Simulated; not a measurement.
Spin states of SeCl (Cl[Se]). Each multiplicity (2, 4) was relaxed separately from this start (or a copy with other small noise):

```xyz
2

Se    -0.6182    -0.6414    -0.5804
Cl     0.6182     0.6414     0.5804
```

Charge 0. Energies are electronic, without zero-point terms. Only these multiplicities were tried. The multiplicity alone is fixed; the spatial state is the one that the search reached.

Which multiplicity is lowest with r2SCAN/def2-TZVP (unrestricted), and by how much?

Doublet < quartet. The doublet lies lowest; the quartet follows 31.8 kcal/mol above it.

```json
[
 {"state": "doublet", "ΔE (kcal/mol)": "0.0", "<S²>": "0.75", "point group": "C∞v", "bonding": "same bonds", "Hessian": "minimum"},
 {"state": "quartet", "ΔE (kcal/mol)": "31.8", "<S²>": "3.76", "point group": "C∞v", "bonding": "same bonds", "Hessian": "minimum"}
]
```

- doublet: Bond lengths (Å): Se1–Cl2 2.128.
- quartet: Bonds (Å): Se1–Cl2 2.492.
